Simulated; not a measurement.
The numbers below are computed, except where a source is named.
All-electron atom: No+ in [Rn] 5f12.5 6d1 7s1.5 (fractional occupations, a model configuration). Code: a radial shooting solver on a logarithmic mesh with Libxc functionals. Model: scalar-relativistic Kohn-Sham, PBEsol, spin-polarised, spherical densities, finite nucleus; open shells are filled with parallel spins first (spin-orbit coupling, left out, can overturn this in heavy ions); Fermi nuclear charge, rms radius 5.9 fm (estimated from 0.836 A^(1/3) + 0.57 fm).

Radial electron density D(r) = 4 pi r^2 rho(r):

r (bohr)   D(r) (e/bohr)   spin D(r)
0.0005778          20.10    0.000271
0.0007894          29.42    0.000391
0.001087           42.64    0.000555
0.001485           59.72    0.000754
0.002045           81.60    0.000981
0.002794           105.9     0.00118
0.003817           129.8     0.00126
0.005257           147.9     0.00110
0.007181           153.0    0.000605
0.00989            144.0   -0.000166
0.01351            132.7   -0.000679
0.01861            141.2  -0.0000973
0.02542            177.3     0.00199
0.035              206.8     0.00536
0.04782            187.5      0.0122
0.06586            164.3      0.0348
0.08997            194.9      0.0967
0.1239             186.1       0.252
0.1693             133.5       0.487
0.2312             150.9       0.473
0.3185             118.1      0.0567
0.4351             59.74       0.271
0.5991             55.11        1.39
0.8185             38.40        1.82
1.127              20.93        1.26
1.54               10.31       0.785
2.121              3.592       0.697
2.897              1.315       0.542
3.99              0.4689       0.223
5.451            0.08718      0.0390
7.506           0.005314     0.00223

D(r) has 5 maxima, at r = 0.00684, 0.0361, 0.103, 0.247, 0.558 bohr, and minima at 0.0145, 0.0643, 0.179, 0.502 bohr, inside which lie 1.80, 10.72, 30.32, 63.52 electrons.

Run time: the run behind this needed 0.39 s of wall time on one thread (processor not recorded).
